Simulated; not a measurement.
System: GaOH5, charge 0, singlet. GaOH5 (SMILES O.[GaH3]).
B3LYP-D3(BJ)/def2-TZVP minimum from the program:
```xyz
7

Ga    -0.4547     0.2251    -0.0650
H     -0.4209     0.8717     1.3770
H      0.0664     1.0887    -1.2820
H     -1.3924    -1.0052    -0.3372
O      1.4846    -0.8460     0.2030
H      1.8434    -0.6441     1.0760
H      2.1220    -0.5200    -0.4443
```
Charge 0, spin multiplicity 1.

Quantity: atomisation energy (electronic, to ground-state atoms), in kcal/mol. Open shells are spin-unrestricted; no spin-orbit coupling. Correlated methods leave the cores frozen (noble-gas shells, and filled d and f shells in the p block). No relativity. CBS(X,Y): correlation extrapolated as X^-3, Hartree-Fock from the larger set (Q,5: extrapolated as (X+1)exp(-9√X)). A bracket is a step between two methods taken in the basis named. Double hybrids freeze cores in their MP2 part. For partners of very few electrons the exact lower level stands in for a higher one.

CCSD(T)/CBS(cc-pVQZ,cc-pV5Z) + [CCSDT(Q) - CCSD(T)]/cc-pVTZ gives 443.6 kcal/mol.

Problem. How far off this value is PBE/def2-TZVPD, in which direction, and how far these levels: r2SCAN/def2-TZVPD, B3LYP/def2-TZVPD, PBE0/def2-TZVPD, wB97M-V/def2-TZVPD, B2PLYP/def2-TZVPD, CCSD(T)/CBS(cc-pVQZ,cc-pV5Z)?

Solution. PBE gives 435.2 kcal/mol, 8.4 kcal/mol below it. Differences of the others: r2SCAN/def2-TZVPD -2.3; B3LYP/def2-TZVPD -8.2; PBE0/def2-TZVPD -13.0; wB97M-V/def2-TZVPD -2.0; B2PLYP/def2-TZVPD -11.5; CCSD(T)/CBS(cc-pVQZ,cc-pV5Z) -0.1 kcal/mol.
